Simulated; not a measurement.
Values are calculated unless marked as measured or tabulated.
The rutherfordium ion Rf2+ inside a hard spherical wall (all orbitals vanish at R), configuration held at [Rn] 5f14 7s2 and not refilled when levels cross. Code: a radial shooting solver on a logarithmic mesh with Libxc functionals. Model: scalar-relativistic Kohn-Sham, PBEsol, spin-polarised, spherical densities, finite nucleus; Fermi nuclear charge, rms radius 5.95 fm (estimated from 0.836 A^(1/3) + 0.57 fm). Eigenvalues in eV for spin up, with the zero of energy where the potential of the charges vanishes at infinity; a dash marks a level that is unbound or too diffuse for the functional's potential to be trusted. A positive occupied level is held by the wall or, in an anion where self-interaction has pushed it up, behind a barrier. The pressure on the wall is -dE/dV.

\begin{tabular}{lrrrrrrrrr}
R (bohr) & E (hartree) & kinetic (hartree) & e(6s) & e(6p) & e(5f) & e(7s) & e(6d, empty) & e(7p, empty) & pressure (GPa) \\ \hline
free & -38451.4568 & 48084.321 & -96.139 & -52.010 & -36.351 & -20.365 & -18.324 & -12.704 & 0 \\
15 & -38451.4568 & 48084.321 & -96.139 & -52.010 & -36.351 & -20.365 & -18.324 & -12.704 & < 0.0001 \\
12 & -38451.4568 & 48084.321 & -96.139 & -52.010 & -36.351 & -20.365 & -18.324 & -12.704 & < 0.0001 \\
10 & -38451.4568 & 48084.321 & -96.138 & -52.009 & -36.350 & -20.364 & -18.323 & -12.699 & 0.000226 \\
8 & -38451.4565 & 48084.325 & -96.125 & -51.997 & -36.338 & -20.353 & -18.312 & -12.618 & 0.0193 \\
4 & -38451.1480 & 48086.340 & -93.178 & -49.250 & -33.338 & -14.736 & -14.806 & -0.582 & 74.4 \\
3.5 & -38450.7375 & 48088.564 & -91.014 & -47.219 & -31.048 & -8.733 & -11.568 & 9.809 & 239 \\
1.5 & -38383.5654 & 48353.428 & 35.994 & 117.57 & 87.074 & 416.00 & 215.83 & 529.09 & 222000 \\
\end{tabular}

Timing: 8 timed runs behind this took 0.24 to 0.3 s of wall time each (median 0.29 s), on one thread (processor not recorded).
